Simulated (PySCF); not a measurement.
Spinor energies of Ac⁶¹⁺ (actinium, charge +61)

Start: [Ar] 3d10. Calculated with PySCF 2.14 in an even-tempered Gaussian basis (17 s from 6.8 bohr⁻², ratio 2.6; 15 p from 8.8 bohr⁻², ratio 2.6; 10 d from 8.8 bohr⁻², ratio 2.6; 5 f from 9 bohr⁻², ratio 2.8): generalised Hartree-Fock with the X2C-1e Hamiltonian and a Gaussian nucleus; spin-orbit coupling (SO) screened by Boettger's factors.

| spinor shell | electrons | ε, screened SO (eV) | weight of nominal j (screened SO) | rms radius, screened SO (bohr) |
| --- | --- | --- | --- | --- |
| 1s1/2 | 2 | -111157.3 | 1.000 | 0.0161 |
| 2s1/2 | 2 | -23691.3 | 1.000 | 0.0648 |
| 2p1/2 | 2 | -22954.4 | 1.000 | 0.0544 |
| 2p3/2 | 4 | -19682.6 | 1.000 | 0.0635 |
| 3s1/2 | 2 | -8550.3 | 1.000 | 0.162 |
| 3p1/2 | 2 | -8227.0 | 1.000 | 0.154 |
| 3p3/2 | 4 | -7433.1 | 1.000 | 0.170 |
| 3d3/2 | 4 | -6940.7 | 1.000 | 0.148 |
| 3d5/2 | 6 | -6775.2 | 1.000 | 0.152 |

| quantity | screened SO |
| --- | --- |
| E (hartree) | -22548.13530 |
| M_J | 0 |
| ⟨J²⟩ | 0.000 |
| ⟨L²⟩ | 0.143 |
| ⟨S²⟩ | 0.143 |

Breit and QED terms are absent; they matter most for the inner s and p1/2 levels.

Densities and radii are taken from the X2C orbitals without a picture-change correction, which distorts them close to the nucleus.

Time and hardware: the PySCF run behind this took 14 s of wall time on one thread of Arm Neoverse V1. The host was shared with other jobs, which can slow a run. Work shared with other runs, such as the integrals, isn't counted.
